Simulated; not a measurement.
Reactions of CH₉BClNSi₂, SMILES `CB(Cl)N([SiH3])[SiH3]`.

Calculated with an electronic-structure code (gas phase, PBE0-D4/def2-TZVP geometries, no zero-point term in ΔE). CCSD(T)/CBS adds triple-zeta CCSD(T) − MP2 to the extrapolated MP2 energy (def2 sets, frozen cores). This one scheme is used for every species. Functionals use def2-TZVPP. No spin–orbit coupling; open shells (•) take unrestricted orbitals. For Br, Se outer-core shells are correlated without core-valence functions, which leaves a few kJ/mol of doubt a bond. Scalar relativity is left out up to krypton. One conformer a species, not always the lowest.

```tsv
reaction	CCSD(T)/CBS(def2) (kJ/mol)
`CB(Cl)N([SiH3])[SiH3]` + ethanol → `CCOB(C)Cl` + `[SiH3]N[SiH3]`	?
`CB(Cl)N([SiH3])[SiH3]` → `C[B]Cl`• + `[SiH3][N][SiH3]`•	591
`CB(Cl)N([SiH3])[SiH3]` + `[NH2][AlH][NH2]` → `CB(N)Cl` + `[NH2][AlH][N]([SiH3])[SiH3]`	-33
`CB(Cl)N([SiH3])[SiH3]` + `[CH3][AlH2]` → `CBCl` + `[CH3][AlH][N]([SiH3])[SiH3]`	?
`CB(Cl)N([SiH3])[SiH3]` + `NC=[Se]` → `CBN([SiH3])[SiH3]` + `NC(Cl)=[Se]`	152
`CB(Cl)N([SiH3])[SiH3]` + `F[SiH2]B[SiH3]` → `CB(Cl)B[SiH3]` + `F[SiH2]N([SiH3])[SiH3]`	16
`CB(Cl)N([SiH3])[SiH3]` + HBr → `CB(Cl)Br` + `[SiH3]N[SiH3]`	33
`CB(Cl)N([SiH3])[SiH3]` + H₂Se → `CB(Cl)[SeH]` + `[SiH3]N[SiH3]`	39
```

Fill in the missing values. (Estimate.)

Computed: `CB(Cl)N([SiH3])[SiH3]` + ethanol → `CCOB(C)Cl` + `[SiH3]N[SiH3]`: -35.5 kJ/mol; `CB(Cl)N([SiH3])[SiH3]` + `[CH3][AlH2]` → `CBCl` + `[CH3][AlH][N]([SiH3])[SiH3]`: -1.6 kJ/mol.

Largest T1 diagnostic: 0.018, for `[SiH3][N][SiH3]`•.

Wall-clock times of runs on species here (2 to 15 atoms): PBE0-D4/def2-TZVPP single point (22 runs), 0.5 to 25 s each on 2 to 4 threads, plus one NVIDIA H100 GPU for 4 of the runs; PBE0-D4/def2-TZVP vibrational analysis (18 runs), 3.5 s to 5.3 min each on 2 to 4 threads, plus one NVIDIA H100 GPU for 2 of the runs. They ran on various AMD EPYC, Arm Neoverse and Intel Xeon processors (where recorded). Some hosts and some GPUs were shared, and the program was a development build.
